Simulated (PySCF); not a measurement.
Some computed properties have been withheld. Give your best values.

ZnCl2(THF)2, C₈H₁₆Cl₂O₂Zn (singlet state).
Cartesian coordinates in Å at the PBE0-D3(BJ)/def2-SVP level; atoms count from 1:
```xyz
29
C8H16Cl2O2Zn angstrom
Zn     0.4143   -0.0984    0.2928
Cl    -0.0979   -0.7457    2.3391
Cl     2.3376    0.2157   -0.7388
O     -0.5947    1.7191    0.0580
C      0.2277    2.8296   -0.3250
C      0.7568    3.3892    0.9938
C     -0.2755    2.9153    2.0404
C     -1.3152    2.1657    1.2137
H     -0.4097    3.5549   -0.8589
H      1.0044    2.4456   -0.9984
H      1.7513    2.9705    1.2045
H      0.8544    4.4832    0.9547
H      0.1846    2.2176    2.7547
H     -0.7241    3.7415    2.6091
H     -1.7261    1.2797    1.7136
H     -2.1335    2.8221    0.8713
O     -0.6219   -1.4371   -0.9401
C     -1.0811   -2.6264   -0.2854
C      0.1337   -3.5431   -0.3090
C      0.8769   -3.1290   -1.5966
C      0.1127   -1.8949   -2.0839
H     -1.9271   -3.0325   -0.8668
H     -1.4152   -2.3439    0.7209
H      0.7479   -3.3386    0.5808
H     -0.1448   -4.6057   -0.2888
H      1.9212   -2.8632   -1.3814
H      0.8765   -3.9220   -2.3576
H      0.7610   -1.0717   -2.4090
H     -0.6137   -2.1399   -2.8768
```

```csv
property,level,value
"rotational constants A, B, C",PBE0-D3(BJ)/def2-SVP,"0.843, 0.379, 0.326 GHz"
dipole moment,B3LYP/def2-SVPD,?
HOMO energy,B3LYP/def2-SVPD,?
LUMO energy,B3LYP/def2-SVPD,-0.21 eV
lowest singlet excitation,TDDFT B3LYP/def2-SVPD,?
strongest line among the 15 lowest singlet transitions,TDDFT B3LYP/def2-SVPD,"S4 at 6.71 eV (185 nm, f = 0.117)"
lowest triplet excitation (Tamm–Dancoff),TDA B3LYP/def2-SVPD,?
static isotropic polarisability,B3LYP/def2-SVPD,?
electronic spatial extent ⟨r²⟩ about the centre of nuclear charge,B3LYP/def2-SVPD,3712 bohr²
13C chemical shifts (computed TMS as zero) by class,GIAO B3LYP/pcSseg-1 (pcSseg-2 on Zn),"73.2 (C5/C8/C18/C21), 25.9 (C6/C7/C19/C20) ppm"
1H chemical shifts (computed TMS as zero) by class,GIAO B3LYP/pcSseg-1 (pcSseg-2 on Zn),?
```

Gas-phase values; electronic properties from PySCF, density fitting. Isolated species at its PBE0-D3(BJ)/def2-SVP geometry, gas phase. NMR classes are plain means over equivalent atoms (diastereotopic ones count apart unless rotation or inversion swaps them), as if these changed places fast; in this geometry the members of some classes differ.

(1) Give the lowest singlet excitation.

(2) Give the lowest triplet excitation (Tamm–Dancoff).

(3) The static isotropic polarisability?

(4) Give the 1H chemical shifts (computed TMS as zero) by class.

(5) What is the HOMO energy?

(6) The dipole moment?

Answers

(1) 6.36 eV (195 nm, f = 0.022).

(2) 6.16 eV.

(3) 148.7 au.

(4) 4.18 (H9/H10/H15/H16/H22/H23/H28/H29), 1.86 (H11/H12/H13/H14/H24/H25/H26/H27) ppm.

(5) -7.48 eV.

(6) 4.38 D.

The vertical singlet–triplet gap S1 − T1 is 0.20 eV (TDDFT singlet less Tamm–Dancoff triplet; S1: HOMO→LUMO, weight 0.95; T1: HOMO→LUMO, weight 0.90). The rotational constants make it an asymmetric top with κ = (2B − A − C)/(A − C) = -0.79, nearer the prolate limit (−1). No computed singlet falls in the visible range (750 to 380 nm, 1.65 to 3.26 eV); S1 lies 3.10 eV above its blue end. In atomic units the dipole is 1.72 e·bohr (1 au = 2.5417 D). In wavenumbers S1 is 51300 cm⁻¹ (1 eV = 8065.54 cm⁻¹). With B = h/(8π²I), that is 505.379 GHz u Å² over I, the principal moments of inertia are 599.9, 1332.2 and 1550.2 u Å² (most abundant isotopes); the inertial defect Ic − Ia − Ib is -381.9 u Å² (zero for a rigid planar frame, negative otherwise).

Wall time of the runs with 29 atoms in the input: B3LYP/pcSseg-1 Zn:pcSseg-2 NMR shielding, 70 s; TDDFT B3LYP/def2-SVPD, 2.7 min; PBE0-D3(BJ)/def2-SVP geometry optimisation, 18 min. They ran on 2 threads of Intel Xeon 6975P-C. The times give a sense of scale, and aren't a controlled comparison. The hosts were shared with other jobs.
